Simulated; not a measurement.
Input:

Input:
```yaml
crystal:
  periodic: [false, false, false]
  atoms:
    - {symbol: Zn, position_ang: [-0.00000000, -0.00000000, -1.70988717]}
    - {symbol: Zn, position_ang: [0.00000000, 0.00000000, 1.70988717]}
basis:
  gaussian:
    orbitals: def2-SVP
magnetization: {spin_polarized: false}
correlation: {method: ccsd_t, electrons: outside_noble_gas}
```

Predict the final energy.

-3555.68862 Eh (CCSD(T)/def2-SVP). The basis has 62 functions.
